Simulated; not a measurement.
# Four-centre ligand exchange

Start structure (CH6Cl2Si, closed shell), relaxed at PBE0-D4/def2-TZVP:

```
10
angstrom
Si -0.6157 -0.7304 -0.5771
C 1.1810 -0.3358 -0.3538
H -0.8727 -1.5230 -1.8026
H -1.1934 -1.4160 0.6022
Cl -1.6851 1.0387 -0.8094
H -1.0317 1.8223 1.3612
Cl -0.4365 1.9277 2.4996
H 1.3337 0.2664 0.5440
H 1.5683 0.2128 -1.2145
H 1.7521 -1.2626 -0.2495
```

The step: CH₅ClSi ([CH3][SiH2][Cl]) + HCl → SiH₂Cl₂ ([Cl][SiH2][Cl]) + CH₄; bonds formed: Si1–Cl7, C2–H6; bonds broken: Si1–C2, H6–Cl7. Basis: def2-TZVPP and def2-QZVPP; cores frozen in the correlated methods. Extrapolation: Hartree–Fock as exp(−7.88 √X), correlation as X^−2.97. Energies below are by CCSD(T) at an estimated basis limit (MP2 extrapolated from triple and quadruple zeta, plus CCSD(T) − MP2 in triple zeta).

**Question.** What are the electronic barrier and the energy of the step, from the start structure to the end structure? (Judge from chemistry; the value comes from the calculation.)

**Answer.** The calculation gives: Barrier 200.6 kJ/mol; step energy -87.8 kJ/mol (downhill); reverse barrier, their difference, 288.3 kJ/mol. Barrier and step energy count from the start structure, the reverse barrier from the end structure.

The saddle point: One imaginary mode of 689i cm⁻¹.
```
   pair  start (Å)  saddle (Å)  end (Å)
Si1–Cl7       4.07        2.55     2.04
  C2–H6       3.53        1.27     1.09
 Si1–C2       1.85        2.11     3.95
 H6–Cl7       1.29        1.71     3.24
```

Zero-point energy (harmonic, PBE0-D4): ZPE is 167.0 kJ/mol at the start and 166.4 kJ/mol at the saddle, so the barrier goes from 200.6 to 200.0 kJ/mol.

T1 diagnostic: at most 0.011.

Labels in which every atom is bracketed show which atoms are joined, not bond orders.

For scale, one of the runs: CCSD(T)/def2-TZVPP, 241 basis functions, launched by `dft run in.yaml --threads 4 --pin off --events-out ev --progress --plain --max-ram 9574MiB`. Time: 81 s of wall clock on 4 CPU threads of an Arm Neoverse V2; the host was shared. Peak host memory: 4.2 GiB.
